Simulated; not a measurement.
Program: an electronic-structure code.

The input (input.yaml):

```yaml
crystal:
  periodic: [false, false, false]
  atoms:
    - { symbol: Hf, position_ang: [-0.10506, -0.145933, 0.111203] }
    - { symbol: F, position_ang: [0.072943, 0.197524, 2.008114] }
    - { symbol: O, position_ang: [1.6666, -0.298026, -0.648975] }
    - { symbol: H, position_ang: [2.516391, -0.37863, -1.037589] }
    - { symbol: O, position_ang: [-1.064427, 1.33096, -0.687595] }
    - { symbol: H, position_ang: [-1.530813, 2.035386, -1.094927] }
    - { symbol: O, position_ang: [-1.086456, -1.796093, -0.119048] }
    - { symbol: H, position_ang: [-1.561179, -2.593688, -0.253684] }
magnetization:
  spin_polarized: true
  initial_magnetization: 1
basis:
  gaussian: { orbitals: def2-SVP }
hamiltonian:
  xc: hf
md:
  timestep: 0.25
  n_steps: 25
  ensemble: nvt_nose_hoover
  temperature: 1000.0
  initial_velocities: maxwell_boltzmann
  seed: 489933
  nose_hoover: { tau: 1.0, chain_length: 1 }
```

Run as:

```bash
$ dft run input.yaml --threads 1 --pin off --max-ram 2048MiB --backend cpu --events-out ev --progress --plain --runs-dir out
```

**Question.** What happens when this is run?

**Answer.** The input was rejected before any iteration.

```
Error: a molecule whose nuclei and cores have a total charge of 48 cannot have a net charge of 0 together with 1 unpaired electrons
```

Run time: the run behind this (8 atoms in its input) lasted 0.04 s of wall time on one thread of Arm Neoverse V2. The host was shared, and the program was a development build.
